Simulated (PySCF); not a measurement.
The aim was a calculation of C₄H₁₂Si, triplet, at the geometry of the source list (a higher spin typed on purpose: for a closed-shell molecule this is an excited state) (in this run its highest filled SCF level lies above zero, so its values depend strongly on the basis, on diffuse functions most of all) with MP2/STO-3G run with PySCF.

The PySCF input:
```python
from pyscf import gto, scf, mp

mol = gto.Mole()
mol.atom = '''
    C    -0.40850000   -1.21310000   -1.41620000
    Si   -0.00000000   -0.00000000    0.00000000
    C     0.00820000    1.78590000   -0.67430000
    C    -1.31830000   -0.15620000    1.37180000
    C     1.71870000   -0.41660000    0.71880000
    H    -1.38230000   -1.00360000   -1.84870000
    H    -0.42140000   -2.24090000   -1.06610000
    H     0.32380000   -1.14990000   -2.21550000
    H     0.23780000    2.50350000    0.10760000
    H    -0.95720000    2.05610000   -1.09180000
    H     0.74890000    1.90980000   -1.45860000
    H    -2.31050000    0.07470000    0.99580000
    H    -1.34960000   -1.16260000    1.77840000
    H    -1.11550000    0.52210000    2.19510000
    H     1.74890000   -1.42830000    1.11220000
    H     2.49410000   -0.33730000   -0.03730000
    H     1.98300000    0.25640000    1.52890000
'''
mol.basis = 'sto-3g'
mol.spin = 2
mol.verbose = 4
mol.build()

mf = scf.UHF(mol)
mf.kernel()

pt = mp.MP2(mf, frozen=18)
pt.kernel()
print('E(MP2) = %.10f' % pt.e_tot)
mf.analyze()
```

It wrote (shortened):

```
PySCF version 2.14.0

[INPUT] verbose = 4
[INPUT] num. atoms = 17
[INPUT] num. electrons = 50
[INPUT] charge = 0
[INPUT] spin (= nelec alpha-beta = 2S) = 2
[INPUT] symmetry False subgroup None
[INPUT] Mole.unit = angstrom
[INPUT] Symbol           X                Y                Z      unit          X                Y                Z       unit  Magmom
[...]
nuclear repulsion = 243.406525566371
number of shells = 29
number of NR pGTOs = 123
number of NR cGTOs = 41
basis = sto-3g
ecp = {}

******** <class 'pyscf.scf.uhf.UHF'> ********
method = UHF
initial guess = minao
damping factor = 0
level_shift factor = 0
DIIS = <class 'pyscf.scf.diis.CDIIS'>
diis_start_cycle = 1
diis_space = 8
diis_damp = 0
SCF conv_tol = 1e-09
SCF conv_tol_grad = None
SCF max_cycles = 50
direct_scf = True
direct_scf_tol = 1e-13
number electrons alpha = 26  beta = 24
Set gradient conv threshold to 3.16228e-05
init E= -442.375890080208

cycle= 1 E= -441.729538198978  delta_E= 0.646  |g|= 0.237  |ddm|= 4.03

cycle= 2 E= -441.794561841533  delta_E= -0.065  |g|= 0.095  |ddm|= 0.907

cycle= 3 E= -441.813208372652  delta_E= -0.0186  |g|= 0.0602  |ddm|= 0.424

cycle= 4 E= -441.830388456076  delta_E= -0.0172  |g|= 0.0498  |ddm|= 0.609

cycle= 5 E= -441.843754520248  delta_E= -0.0134  |g|= 0.0386  |ddm|= 0.561
cycle= 6 E= -441.85447971459  delta_E= -0.0107  |g|= 0.0197  |ddm|= 0.687

cycle= 7 E= -441.856276775429  delta_E= -0.0018  |g|= 0.0115  |ddm|= 0.212
cycle= 8 E= -441.856889284189  delta_E= -0.000613  |g|= 0.00314  |ddm|= 0.199
cycle= 9 E= -441.856909800931  delta_E= -2.05e-05  |g|= 0.00142  |ddm|= 0.0157
cycle= 10 E= -441.856914159545  delta_E= -4.36e-06  |g|= 0.000568  |ddm|= 0.0144
cycle= 11 E= -441.856914971392  delta_E= -8.12e-07  |g|= 0.00023  |ddm|= 0.00773
cycle= 12 E= -441.856915091167  delta_E= -1.2e-07  |g|= 9.65e-05  |ddm|= 0.00301
cycle= 13 E= -441.856915113126  delta_E= -2.2e-08  |g|= 2.27e-05  |ddm|= 0.000895
cycle= 14 E= -441.856915114236  delta_E= -1.11e-09  |g|= 6.23e-06  |ddm|= 0.000124
cycle= 15 E= -441.856915114329  delta_E= -9.27e-11  |g|= 2.43e-06  |ddm|= 3.55e-05
Extra cycle  E= -441.856915114339  delta_E= -1.08e-11  |g|= 1.57e-06  |ddm|= 1.15e-05
converged SCF energy = -441.856915114339  <S^2> = 2.0106147  2S+1 = 3.0070681

******** <class 'pyscf.mp.ump2.UMP2'> ********
nocc = (np.int64(8), np.int64(6)), nmo = (23, 23)
frozen orbitals 18
E(UMP2) = -441.925836160921  E_corr = -0.0689210465817633
E(SCS-UMP2) = -441.934028445694  E_corr = -0.0771133313548532
[...]
E(MP2) = -441.9258361609
Total Energy =                        -441.856915114339472
[...]
spin_pop of  4 C 2px       0.66539
spin_pop of  4 C 2py       0.09583
spin_pop of  4 C 2pz       0.16610
spin_pop of  5 H 1s        0.02108
spin_pop of  6 H 1s       -0.00161
spin_pop of  7 H 1s       -0.00161
spin_pop of  8 H 1s       -0.00161
spin_pop of  9 H 1s        0.02108
spin_pop of  10 H 1s       -0.00161
spin_pop of  11 H 1s        0.02107
spin_pop of  12 H 1s       -0.00161
spin_pop of  13 H 1s       -0.00161
spin_pop of  14 H 1s       -0.04595
spin_pop of  15 H 1s       -0.04595
spin_pop of  16 H 1s       -0.04594
 ** Mulliken Spin Density (per atom)  **
spin density of  0 C =      0.03168
spin density of  1 Si =      0.86287
spin density of  2 C =      0.03168
spin density of  3 C =      0.03166
spin density of  4 C =      1.12638
spin density of  5 H =      0.02108
spin density of  6 H =     -0.00161
spin density of  7 H =     -0.00161
spin density of  8 H =     -0.00161
spin density of  9 H =      0.02108
spin density of  10 H =     -0.00161
spin density of  11 H =      0.02107
spin density of  12 H =     -0.00161
spin density of  13 H =     -0.00161
spin density of  14 H =     -0.04595
spin density of  15 H =     -0.04595
spin density of  16 H =     -0.04594
 ** Mulliken pop alpha/beta on meta-lowdin orthogonal AOs **
 ** Mulliken pop       alpha | beta **
In total            26.00000 | 24.00000
 ** Mulliken atomic charges   ( Nelec_alpha | Nelec_beta ) **
charge of  0C =     -0.26394  (     3.14781      3.11613 )
charge of  1Si =      0.58761  (     7.13763      6.27476 )
charge of  2C =     -0.26393  (     3.14781      3.11613 )
charge of  3C =     -0.26395  (     3.14781      3.11614 )
charge of  4C =     -0.11497  (     3.62067      2.49429 )
charge of  5H =      0.02125  (     0.49992      0.47884 )
charge of  6H =      0.02040  (     0.48900      0.49061 )
charge of  7H =      0.02039  (     0.48900      0.49061 )
charge of  8H =      0.02040  (     0.48899      0.49061 )
charge of  9H =      0.02124  (     0.49992      0.47884 )
charge of  10H =      0.02040  (     0.48900      0.49061 )
charge of  11H =      0.02126  (     0.49991      0.47883 )
charge of  12H =      0.02040  (     0.48900      0.49061 )
charge of  13H =      0.02040  (     0.48900      0.49060 )
charge of  14H =      0.04435  (     0.45485      0.50080 )
charge of  15H =      0.04435  (     0.45485      0.50080 )
charge of  16H =      0.04435  (     0.45485      0.50080 )
Dipole moment(X, Y, Z, Debye):  1.56379, -0.37898,  0.65400
```

Problem. What went wrong, and how is it mended?

Solution. frozen counts orbitals, not electrons: 18 is the number of core electrons, so 18 orbitals of each spin were frozen, valence ones among them, leaving nocc = (8, 6). The run ends without an error, but with the wrong result: -441.92584 Eh against -442.09468 Eh for the correct input (105.9 kcal/mol). Signs: MP2 correlation energy -0.0689 Eh in place of -0.2378 Eh. Mend: give the number of core orbitals, or none as in the mended run.
```diff
-pt = mp.MP2(mf, frozen=18)
+pt = mp.MP2(mf)
 pt.kernel()
```
